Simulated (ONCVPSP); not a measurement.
## Building the ONCV potential for Pu (Z = 94) (PBE, scalar-relativistic).

Pu, optimised norm-conserving Vanderbilt (ONCV), made with ONCVPSP 4.0.1 (PBE, scalar-relativistic). Core [Xe] 4f14 5d10, reference 5f6 6s2 6p6 7s0.5 (charge +1.5). Waves: 6s+7s: rc 2.15 bohr, ncon 5, nbas 9, qcut 5 1/bohr, 2 projectors; 6p: rc 2.45 bohr, ncon 4, nbas 8, qcut 6.6 1/bohr, 1 projector; d scattering state at 0.21 Ha: rc 1.90 bohr, ncon 4, nbas 7, qcut 5.2 1/bohr, local; 5f: rc 1.90 bohr, ncon 5, nbas 10, qcut 9.5 1/bohr, 2 projectors, debl 0.9 Ha. Local part: the d channel. Core correction: Teter function, fcfact 4.75, rcfact 1.4.

In the d channel the program set the typed energies aside and used 0.050 Ha.

Poles of the logarithmic derivatives, all-electron (AE) and pseudo (PS). s: poles at -1.8, 4.1 (AE) and -1.8, 4.1 (PS) Ha. p: poles at -0.8, 3.7 (AE) and -0.8, 3.0 (PS) Ha. d: poles at 2.6 (AE) and 2.4 (PS) Ha. f: poles at 0.0 (AE) and 0.0 (PS) Ha. Test radii: s 2.19, p 2.48, d 1.93, f 1.93 bohr.

- Cutoffs needed: 36 Ha and 40 Ha (the cutoffs (Ha) at which the residual kinetic energy of the hardest occupied pseudo-wave falls to 1 and 0.1 mHa per electron)
- Ghost test: no bound ghost flagged; no localised positive-energy state flagged
- Largest excitation error: +90 meV (all-electron minus pseudo) for 5f5 6s2 6p6 7s2, out of 4 test configurations
- rms error of d²Exc/dni dnj: 4.86 mHa without and 1.42 mHa with the model core

The ONCVPSP run behind this took 5.5 s on one thread (processor not recorded).
